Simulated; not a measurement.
Program: an electronic-structure code.

The input (input.yaml):

```yaml
crystal:
  periodic: [false, false, false]
  atoms:
    - { symbol: Ge, position_ang: [0.454276, 0.037788, -0.147655] }
    - { symbol: H, position_ang: [0.603356, -0.108511, 1.382054] }
    - { symbol: H, position_ang: [1.85427, 0.073092, -0.799014] }
    - { symbol: H, position_ang: [-0.294472, 1.349046, -0.470435] }
    - { symbol: H, position_ang: [-0.341036, -1.162004, -0.706699] }
    - { symbol: "N", position_ang: [-2.906636, -0.058604, 1.47135] }
    - { symbol: H, position_ang: [-2.862118, -0.686664, 0.666022] }
    - { symbol: H, position_ang: [-2.691746, 0.87784, 1.12199] }
    - { symbol: H, position_ang: [-2.136493, -0.321985, 2.089686] }
basis:
  gaussian: { orbitals: def2-TZVP }
hamiltonian:
  xc: pbe
  dispersion: d4
neb:
  order_check: false
  images: 7
  f_tol: 0.05
  max_iterations: 8
  optimiser: fire
  climbing: immediate
  final_atoms:
    - { symbol: Ge, position: [-0.54711638, 0.14189578, -0.67266371] }
    - { symbol: H, position: [-0.18432552, -0.41191056, 3.39982096] }
    - { symbol: H, position: [0.73438103, -0.07146245, 0.18791536] }
    - { symbol: H, position: [-0.48116969, 1.53570149, -1.33718045] }
    - { symbol: H, position: [-0.63389082, -0.97979692, -1.73236688] }
    - { symbol: "N", position: [-2.15059876, 0.09000605, 0.27982952] }
    - { symbol: H, position: [-2.30354156, -0.80550835, 0.74582565] }
    - { symbol: H, position: [-2.20996254, 0.81963357, 0.99157726] }
    - { symbol: H, position: [-0.54437477, -0.31856062, 2.74454129] }
  initial_path: idpp
```

Launched with:

```bash
$ dft run input.yaml --threads 4 --pin off --max-ram 5120MiB --backend cpu --events-out ev --progress --plain --runs-dir out
```

What happens when this is run?

The input was rejected before any iteration.

```
Error: 9 input errors — fix all and re-run
  1. invalid value for `neb.final_atoms`: atom 0 takes position alone, and under basis.gaussian position_ang alone
  2. invalid value for `neb.final_atoms`: atom 1 takes position alone, and under basis.gaussian position_ang alone
  3. invalid value for `neb.final_atoms`: atom 2 takes position alone, and under basis.gaussian position_ang alone
  4. invalid value for `neb.final_atoms`: atom 3 takes position alone, and under basis.gaussian position_ang alone
  5. invalid value for `neb.final_atoms`: atom 4 takes position alone, and under basis.gaussian position_ang alone
  6. invalid value for `neb.final_atoms`: atom 5 takes position alone, and under basis.gaussian position_ang alone
  7. invalid value for `neb.final_atoms`: atom 6 takes position alone, and under basis.gaussian position_ang alone
  8. invalid value for `neb.final_atoms`: atom 7 takes position alone, and under basis.gaussian position_ang alone
  9. invalid value for `neb.final_atoms`: atom 8 takes position alone, and under basis.gaussian position_ang alone
```

Cost: the PBE-D4/def2-TZVP path search behind this (9 atoms in its input) lasted 0.02 s of wall time on 4 threads of Arm Neoverse V1. The host was shared with other jobs. The program was a development build.
